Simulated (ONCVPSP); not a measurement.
# Al (Z = 13) ONCV: all-electron and pseudo phase curves

```
Element                 : Al (Z = 13)
Generator               : ONCVPSP 4.0.1
Type                    : optimised norm-conserving Vanderbilt (ONCV)
Functional              : PBE
Relativity              : non-relativistic
Frozen core             : [He]
Valence charge          : 11
Reference configuration : 2s2 2p6 3s2 3p1
Partial waves           : 2s+3s: rc 1.05 bohr, ncon 3, nbas 6, qcut 12.8 1/bohr, 2 projectors; 2p+3p: rc 1.20 bohr, ncon 3, nbas 7, qcut 11.9 1/bohr, 2 projectors
Local potential         : polynomial inside 0.70 bohr (lpopt 5, dvloc0 6 Ha)
Core correction         : polynomial model core, fcfact 0.45
```

The phase is arctan(r·R′/R) of the radial function R(r), unwrapped; energies in Ha, scanned from -5 to 5 Ha. A pole is an energy at which the radial function vanishes at the test radius. The pseudo phase is shifted by a multiple of π to meet the all-electron one at the reference energy, and phase errors are pseudo minus all-electron; the curves can meet again beyond the range given. Levels narrower than the energy grid can be missing from the lists of poles.

Task: For each channel, where are the poles, and over which energies does the pseudopotential scatter like the atom?

Result:

```json
{"channel": "s", "radius (bohr)": "1.07", "reference energy (Ha)": "-0.28", "poles, all-electron": "-3.02", "poles, pseudo": "-3.02", "unbroken range about the reference energy with phases within 0.05 rad": "the whole range", "phase error 1 Ha above the reference energy (rad)": "-0.000"}
{"channel": "p", "radius (bohr)": "1.22", "reference energy (Ha)": "-0.10", "poles, all-electron": "-2.13", "poles, pseudo": "-2.13", "unbroken range about the reference energy with phases within 0.05 rad": "the whole range", "phase error 1 Ha above the reference energy (rad)": "+0.000"}
```

Phases in the p channel:

```json
{"E (Ha)": "-4.96", "all-electron": "1.107", "pseudo": "1.107"}
{"E (Ha)": "-4.48", "all-electron": "1.031", "pseudo": "1.031"}
{"E (Ha)": "-4.00", "all-electron": "0.895", "pseudo": "0.895"}
{"E (Ha)": "-3.52", "all-electron": "0.580", "pseudo": "0.580"}
{"E (Ha)": "-3.04", "all-electron": "-0.359", "pseudo": "-0.359"}
{"E (Ha)": "-2.56", "all-electron": "-1.276", "pseudo": "-1.276"}
{"E (Ha)": "-2.08", "all-electron": "-1.595", "pseudo": "-1.595"}
{"E (Ha)": "-1.60", "all-electron": "-1.752", "pseudo": "-1.752"}
{"E (Ha)": "-1.12", "all-electron": "-1.865", "pseudo": "-1.865"}
{"E (Ha)": "-0.64", "all-electron": "-1.972", "pseudo": "-1.972"}
{"E (Ha)": "-0.16", "all-electron": "-2.095", "pseudo": "-2.095"}
{"E (Ha)": "0.32", "all-electron": "-2.255", "pseudo": "-2.255"}
{"E (Ha)": "0.80", "all-electron": "-2.485", "pseudo": "-2.485"}
{"E (Ha)": "1.28", "all-electron": "-2.823", "pseudo": "-2.822"}
{"E (Ha)": "1.76", "all-electron": "-3.259", "pseudo": "-3.257"}
{"E (Ha)": "2.24", "all-electron": "-3.672", "pseudo": "-3.669"}
{"E (Ha)": "2.72", "all-electron": "-3.971", "pseudo": "-3.967"}
{"E (Ha)": "3.20", "all-electron": "-4.167", "pseudo": "-4.163"}
{"E (Ha)": "3.68", "all-electron": "-4.298", "pseudo": "-4.294"}
{"E (Ha)": "4.16", "all-electron": "-4.391", "pseudo": "-4.386"}
{"E (Ha)": "4.64", "all-electron": "-4.459", "pseudo": "-4.455"}
```

The ONCVPSP run behind this took 2.5 s of wall time on one thread (processor not recorded).
